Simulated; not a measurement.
All-electron atom: Ca V in [Ne] 3s2 3p3 4p1 (not the ground configuration). Calculated with a radial shooting solver on a logarithmic mesh with Libxc functionals: non-relativistic Kohn-Sham, PBE, spin-unpolarised, spherical densities, point nucleus.

X-ray form factor f0, the Fourier transform of the density (f0(0) = 16):

sin(theta)/lambda (1/angstrom)  f0 (electrons)
0.05                                    15.705
0.1                                     14.939
0.15                                    13.957
0.2                                     12.959
0.25                                    12.026
0.3                                     11.161
0.4                                      9.621
0.5                                      8.389
0.6                                      7.473
0.8                                      6.193
1                                        5.136
1.25                                     3.939
1.5                                      2.988
2                                        1.887

Run time: the calculation behind this took 0.09 s of wall time on one thread (processor not recorded).
